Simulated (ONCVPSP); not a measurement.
## Building the ONCV potential for thorium (PBE, scalar-relativistic).

thorium (Th), optimised norm-conserving Vanderbilt (ONCV), made with ONCVPSP 4.0.1 (PBE, scalar-relativistic). Core [Xe] 4f14 5d10, reference 6s2 6p6 6d2 7s2. Waves: 6s+7s: rc 2.75 bohr, ncon 4, nbas 8, qcut 5 1/bohr, 2 projectors; 6p: rc 2.65 bohr, ncon 4, nbas 8, qcut 5 1/bohr, 2 projectors, debl 3.6 Ha; 6d: rc 4.00 bohr, ncon 3, nbas 8, qcut 3.5 1/bohr, 2 projectors, debl 0.8 Ha; f scattering state at 0.06 Ha: rc 3.65 bohr, ncon 4, nbas 8, qcut 2.9 1/bohr, 2 projectors, debl 1.1 Ha. Local part: polynomial inside 1.90 bohr (lpopt 2, dvloc0 0 Ha). Core correction: polynomial model core, fcfact 0.25.

In the f channel the program set the typed energies aside and used -0.140, 0.960 Ha.

All-electron outer shells of the reference configuration (PBE, scalar-relativistic, ld1.x):

```tsv
shell	level (eV)	outermost node (bohr)	outermost maximum (bohr)
6s	-45.89	0.81	1.42
6p	-23.33	0.93	1.67
7s	-4.41	1.82	3.53
6d	-3.08	1.13	2.43
```

Results:

| Quantity | Value |
| --- | --- |
| Cutoffs needed | 8.0 Ha and 10 Ha (the cutoffs (Ha) at which the residual kinetic energy of the hardest occupied pseudo-wave falls to 1 and 0.1 mHa per electron) The cutoffs count occupied waves only; projector 2 of the f channel, the hardest unoccupied one, needs 26 Ha at the loose tolerance. |
| Ghost test | no bound ghost flagged; GHOST(+) flagged for d at 39.4 eV, s at 111.9 eV |
| Largest excitation error | -22 meV (all-electron minus pseudo) for 6s2 6p6 6d2 7s0, out of 4 test configurations |
| rms error of d²Exc/dni dnj | 4.14 mHa without and 1.18 mHa with the model core |

Generation and tests took about 8.4 s on one core of a shared server CPU.
